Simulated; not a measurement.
Results of a calculation; reference values are marked as such.
Initial-state core-level shifts of neutral dubnium when its valence configuration changes from [Rn] 5f14 6d3 7s2. Code: a radial shooting solver on a logarithmic mesh with Libxc functionals. Model: scalar-relativistic Kohn-Sham, BLYP, spin-unpolarised, spherical densities, point nucleus. Shifts are changes of the shell-averaged eigenvalues in eV (positive: less bound).

| valence | 2s | 4p | 4f | 5s |
|---|---|---|---|---|
| 5f14 6d1 7s2 7p2 | -6.404 | -6.354 | -6.351 | -6.356 |
| 5f14 6d3 7s1 7p1 | -1.884 | -1.889 | -1.889 | -1.889 |
| 5f12 6d3 7s2 7p2 | -21.009 | -21.664 | -21.784 | -21.098 |
| 5f13.5 6d3 7s1 7p1.5 | -6.838 | -7.010 | -7.036 | -6.898 |
| 5f13.5 6d3 7s1.5 7p1 | -5.928 | -6.097 | -6.124 | -5.986 |
| 5f13 6d3 7s2 7p1 | -10.157 | -10.489 | -10.545 | -10.247 |
| 5f14 6d2 7s2 7p1 | -3.089 | -3.071 | -3.070 | -3.074 |
| 5f13 6d3.5 7s2 7p0.5 | -8.481 | -8.825 | -8.882 | -8.584 |
| 5f13.5 6d3 7s2 7p0.5 | -4.973 | -5.139 | -5.167 | -5.028 |

Time and hardware: 10 timed runs behind this needed 0.28 to 0.3 s of wall time each (median 0.3 s), on one thread (processor not recorded).
